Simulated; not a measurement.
Consider the substitution at a C–Al bond: `[BH2][Al]([CH2]F)[O]C` + `N#CO` → `N#COCF` + `[BH2][AlH][O]C`.

Isolated molecules relaxed with PBE0-D4/def2-TZVP; ΔE leaves out vibrations. CCSD(T)/CBS is the MP2 limit (def2-TZVPP, def2-QZVPP) plus CCSD(T) − MP2 in def2-TZVPP, frozen cores. This one scheme is used for every species. One conformer a species, not always the lowest.

| species | MP2/CBS(def2) energy (Eh) |
| --- | --- |
| `[BH2][Al]([CH2]F)[O]C` | -521.98590 |
| `N#CO` | -168.45291 |
| `N#COCF` | -306.86199 |
| `[BH2][AlH][O]C` | -383.56194 |

(1) Work out ΔE.

Largest T1 diagnostic among the species: 0.014.

Answers

(1) ΔE = (-306.86199) + (-383.56194) − (-521.98590) − (-168.45291) = 0.01488 Eh = +9.3 kcal/mol. CCSD(T)/CBS gives +8.7 kcal/mol.

In def2-TZVPP, CCSD(T) changes the Hartree–Fock value by +3.1 kcal/mol (the triples alone add −0.0 kcal/mol) and MP2 changes it by +3.7 kcal/mol.

Wall times of runs on species here: PBE0-D4/def2-TZVP vibrational analysis (2 runs), 22 s to 2.2 min each. They ran on 2 threads of AMD EPYC 7R13 or Arm Neoverse V1. Shared hosts; development build.
